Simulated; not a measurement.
Reactions of CH$_{8}$FNO$_{2}$Si$_{2}$, SMILES `CN([SiH2]F)[SiH](O)O`.

Gas-phase electronic energies from the program, PBE0-D4/def2-TZVP geometries. CCSD(T)/CBS is the MP2 limit (def2-TZVPP, def2-QZVPP) plus CCSD(T) − MP2 in def2-TZVPP, frozen cores. This one scheme is used for every species, atoms too. Functionals use def2-TZVPP. Open shells (•) are unrestricted, without spin–orbit coupling. Spin–orbit coupling would lower the free atoms: a little for C, F, O, Si. One conformer a species, not always the lowest.

```
                                                                     reaction  B2PLYP (kJ/mol)  r2SCAN-D4 (kJ/mol)  MP2/CBS(def2) (kJ/mol)  HF/CBS(def2) (kJ/mol)  CCSD(T)/CBS(def2) (kJ/mol)
`CN([SiH2]F)[SiH](O)O` + `CO[SiH](O)F` → `CO[SiH](F)O[SiH2]F` + `CN[SiH](O)O`              -58                 -52                     -52                    -79                         -54
              `CN([SiH2]F)[SiH](O)O` + `BNC` → `BN(C)[SiH2]F` + `CN[SiH](O)O`               20                  24                      19                     13                          20
  `CN([SiH2]F)[SiH](O)O` + `CN[SiH2]O` → `CN([SiH2]O)[SiH2]F` + `CN[SiH](O)O`               -6                  -4                      -7                     -9                          -6
  `CN([SiH2]F)[SiH](O)O` + `O[SiH](F)S` → `O[SiH](O)S[SiH](O)F` + `CN[SiH2]F`               -8                 -12                     -11                      1                          -7
                  `CN([SiH2]F)[SiH](O)O` → C• + F• + 8 H• + N• + 2 O• + 2 Si•             5695                5753                    5908                   4173                        5788
                            `CN([SiH2]F)[SiH](O)O` → `CN[SiH](O)O` + `F[SiH]`              268                 295                     298                    263                         279
             `CN([SiH2]F)[SiH](O)O` → `[CH2]` (triplet) + `O[SiH](O)N[SiH2]F`              380                 368                     401                    240                         390
      `CN([SiH2]F)[SiH](O)O` + `CCC(=O)O` → `CCC(=O)OC` + `O[SiH](O)N[SiH2]F`               -6                  -3                       0                    -14                          -2
`CN([SiH2]F)[SiH](O)O` + `C=C[SiH2]O` → `O[SiH2]/C=C\[SiH](O)O` + `CN[SiH2]F`               64                  63                      68                     76                          67
      `CN([SiH2]F)[SiH](O)O` + `O[SiH2]O` → `O[SiH2]O[SiH](O)O` + `CN[SiH2]F`              -71                 -66                     -64                    -87                         -66
```

Largest T1 diagnostic: 0.015, for `F[SiH]`.

Wall times of runs on species here (3 to 15 atoms): PBE0-D4/def2-TZVPP single point (20 runs), 0.4 to 16 s each on 2 to 4 threads, plus one NVIDIA H100 GPU for 7 of the runs; r2SCAN-D4/def2-TZVPP single point (20 runs), 0.91 to 18 s each on 2 to 4 threads, plus one NVIDIA H100 GPU for 7 of the runs; CCSD(T)/def2-TZVPP single point (20 runs), 0.75 s to 5.7 min each on 2 to 4 threads, plus one NVIDIA H100 GPU for 9 of the runs; PBE0-D4/def2-TZVP vibrational analysis (12 runs), 1.9 s to 4 min each on 2 to 4 threads, plus one NVIDIA H100 GPU for 2 of the runs. They ran on various AMD EPYC and Arm Neoverse processors (where recorded). Some hosts and some GPUs were shared, so the times are rough. The program was a development build.
